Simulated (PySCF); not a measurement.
C6H18Al2, singlet, at a GFN2-xTB geometry (such geometries of metal compounds can be far from the true shape). Base run: PySCF with DF-HF/STO-3G.

Here is a job for PySCF.
```python
from pyscf import gto, scf

mol = gto.M(
    atom='''
Al    1.30599286   -0.08017043    0.01531952
Al   -1.30736657    0.08023569    0.00588035
C     0.00057268    1.71120232   -0.42557750
H     0.86744926    2.19976684    0.04693203
H    -0.82879450    2.41348977   -0.24263671
H     0.18047921    1.76550910   -1.50893771
C     1.89649840    0.01391851    1.91168288
H     1.99810478   -0.96473637    2.39113939
H     1.23044911    0.59948281    2.55325096
H     2.88311713    0.48529869    1.98551552
C     2.64066906   -0.01671190   -1.46120642
H     3.37124156   -0.82816706   -1.36730248
H     3.23062863    0.90714505   -1.45569230
H     2.22105639   -0.10462188   -2.46943529
C     0.00123207   -1.70726679   -0.44013061
H    -0.86805000   -2.19964010    0.02397886
H     0.82957574   -2.41122777   -0.25911420
H    -0.17327223   -1.75234429   -1.52479733
C    -1.90585777   -0.03170777    1.89851792
H    -2.87645765   -0.53576786    1.96889671
H    -2.04230282    0.94360784    2.37617745
H    -1.22317578   -0.59380582    2.54360432
C    -2.63190575    0.03050754   -1.48011790
H    -3.22091924   -0.89390715   -1.48852803
H    -2.20460380    0.12908879   -2.48414934
H    -3.36391944    0.84032987   -1.38351006
''',
    basis='sto-3g',
    verbose=4,
)

mf = scf.RHF(mol)
mf = mf.density_fit(auxbasis='def2-universal-jkfit')
mf.kernel()
```

The base run was repeated with changes; each row names its change, and settings that it needs were set with it.

| change | basis functions | E (Eh) | HOMO (eV) | HOMO-LUMO gap (eV) | dipole (D) |
|---|---|---|---|---|---|
| base | 66 | -713.03249 | -8.84 | 18.17 | 0.21 |
| basis = LANL2DZ | 106 | -241.45152 | -10.58 | 14.49 | 0.37 |
| basis = 3-21G | 116 | -717.62360 | -10.48 | 15.04 | 0.38 |
| basis = pcseg-0 | 116 | -720.30577 | -10.77 | 14.75 | 0.44 |
| basis = 6-31G* | 156 | -721.50618 | -10.48 | 14.54 | 0.50 |
| basis = def2-SV(P) | 156 | -721.17138 | -10.64 | 14.29 | 0.53 |
| basis = 6-31+G* | 188 | -721.51240 | -10.58 | 11.78 | 0.50 |
| basis = 6-31G** | 210 | -721.53993 | -10.47 | 14.52 | 0.52 |
| basis = pc-1 | 210 | -721.46772 | -10.63 | 14.06 | 0.49 |
| basis = cc-pVDZ | 210 | -721.54989 | -10.48 | 14.33 | 0.55 |
| basis = pcseg-1 | 210 | -721.44080 | -10.65 | 13.74 | 0.50 |
| basis = def2-SVP | 210 | -721.22724 | -10.59 | 14.25 | 0.54 |
| basis = cc-pV(D+d)Z | 220 | -721.56341 | -10.50 | 14.35 | 0.55 |

Totals compare only among sets that treat the same electrons; sets with core potentials leave the core out.
